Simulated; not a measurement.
Spin states of HgCl2, started from a rough parent molecule geometry. Each multiplicity (1, 3) was relaxed separately from this start (or a copy with other small noise):

```xyz
3

Hg    -0.0084     0.0049    -0.0166
Cl     1.6219     0.4373    -1.5353
Cl    -1.6135    -0.4422     1.5520
```

Charge 0. Energies are electronic, without zero-point terms. Runs at multiplicity 5 are not shown (unconverged, doubtful or too high), so this orders the listed states alone. The multiplicity alone is fixed; the spatial state is the one that the search reached.

**Question.** What spin state does B3LYP (VWN5)/def2-TZVP with def2 ECPs (unrestricted) prefer here?

**Answer.** Singlet < triplet. The singlet lies lowest; the triplet follows 64.9 kcal/mol above it.

```
state    ΔE (kcal/mol)  <S²>  point group                                                            bonding  Hessian
-------  -------------  ----  -----------  -----------------------------------------------------------------  -------
singlet            0.0  0.00          D∞h                                                 same bonds, linear  minimum
triplet           64.9  2.01          C2v  same bonds, bent, 63°, with the ligands Cl···Cl only 2.77 Å apart  minimum
```

- singlet: distances Hg1–Cl2 2.287 Å, Hg1–Cl3 2.287 Å; angles at Hg1 180°.
- triplet: distances Hg1–Cl2 2.664 Å, Hg1–Cl3 2.665 Å; angles at Hg1 63°.

Spin–orbit coupling is left out, which matters for heavy atoms.
